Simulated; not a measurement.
Values are calculated unless marked as measured or tabulated.
Ne+, configuration [He] 2s2 2p5. Code: a radial shooting solver on a logarithmic mesh with Libxc functionals. Model: non-relativistic Kohn-Sham, PBEsol, spin-unpolarised, spherical densities, point nucleus.

X-ray form factor f0, the Fourier transform of the density (f0(0) = 9):

sin(theta)/lambda (1/angstrom)  f0 (electrons)
0.05                                     8.874
0.1                                      8.513
0.15                                     7.966
0.2                                      7.298
0.25                                     6.575
0.3                                      5.850
0.4                                      4.544
0.5                                      3.530
0.6                                      2.806
0.8                                      1.986
1                                        1.615
1.25                                     1.380
1.5                                      1.215
2                                        0.925

Run time: the run behind this needed 0.05 s on one thread (processor not recorded).
